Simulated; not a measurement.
Consider the β-hydride elimination: `C[N](C)[Ge][OH]` → `[OH][GeH]` + `C=NC`.

Program: an electronic-structure code. Geometries: PBE0-D4/def2-TZVP. ΔE: electronic, gas phase. CCSD(T)/CBS adds triple-zeta CCSD(T) − MP2 to the extrapolated MP2 energy (def2 sets, frozen cores). DFT in def2-TZVPP. HSE06 is defined as in plane-wave codes. For Ge outer-core shells are correlated without core-valence functions, which leaves a few kJ/mol of doubt a bond. Scalar relativity is left out up to krypton. One conformer a species, not always the lowest.

```
         level  ΔE (kJ/mol)  difference from CCSD(T)/CBS
     revPBE-D4        197.5                         -4.8
       BLYP-D4        184.0                        -18.3
      HSE06-D4        210.4                          8.1
      BHLYP-D4        201.9                         -0.4
       ωB97X-V        202.2                         -0.1
      PBE-QIDH        214.9                         12.6
       LC-ωPBE        205.5                          3.2
 CCSD/def2-SVP        186.5                        -15.8
MP2/def2-TZVPP        215.3                         13.0
  HF/CBS(def2)        155.9                        -46.4
   CCSD(T)/CBS        202.3                            0
```

Largest T1 diagnostic among the species: 0.016.

The D4 term adds +19.7 kJ/mol with B3LYP and +10.6 kJ/mol with PBE0; it sums over pairs of atoms, weighted by their polarisabilities, and B3LYP, whose exchange is more repulsive, gets the larger term. At CCSD(T), def2-SVP lies −14.4 kJ/mol from the extrapolated value and def2-TZVPP −6.7 kJ/mol. From BLYP to BHLYP (50 % exact exchange), in def2-TZVPP and without D4, ΔE moves by +27.8 kJ/mol.

B3LYP here is the variant with VWN-RPA as its local correlation; programs differ in this.

CCSD(T)/CBS has its own doubt, a few kJ/mol and more with outer-core shells, so smaller differences from it don't rank the levels.

Wall-clock times of runs on species here (4 to 12 atoms): BLYP-D4/def2-TZVPP single point (3 runs), 0.75 to 2.2 s each; CCSD(T)/def2-SVP single point (3 runs), 1.1 to 11 s each; PBE0-D4/def2-TZVPP single point (3 runs), 1.1 to 3.2 s each; BHLYP-D4/def2-TZVPP single point (3 runs), 0.76 to 3.3 s each; CCSD(T)/def2-TZVPP single point (3 runs), 5.5 s to 4.7 min each; PBE0-D4/def2-TZVP vibrational analysis (3 runs), 14 s to 3 min each. They ran on 2 to 4 threads of AMD EPYC 7R13 or Arm Neoverse V2 (where recorded). Some hosts were shared, and the program was a development build.
